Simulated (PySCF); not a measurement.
HgI2 (SMILES [I][Hg][I]), singlet, at a GFN2-xTB geometry (such geometries of metal compounds can be far from the true shape) (core potentials on Hg, I).

The PySCF input:
```python
from pyscf import gto, scf, dft

mol = gto.Mole()
mol.atom = '''
    Hg    0.00000000    0.00000000    0.00000000
    I     0.00000000    0.00000000    2.59145947
    I    -0.00000000   -0.00000000   -2.59145947
'''
mol.basis = 'def2-qzvpp'
mol.ecp = {'Hg': 'def2-qzvpp', 'I': 'def2-qzvpp'}
mol.verbose = 4
mol.build()

mf = dft.RKS(mol)
mf.xc = 'camb3lyp'
mf = mf.density_fit(auxbasis='def2-universal-jkfit')
mf.kernel()
```

### Question
What does this run give for the HOMO energy, number of basis functions, Mulliken (on the basis functions themselves) charges in atom order?

### Answer

The HOMO energy is -8.93 eV. The number of basis functions comes out as 252 and the Mulliken (on the basis functions themselves) charges in atom order is Hg1 0.56, I2 -0.28, I3 -0.28.

### Question
Roughly what does it cost on one core?

### Answer
about 18 core-seconds (a rough figure).
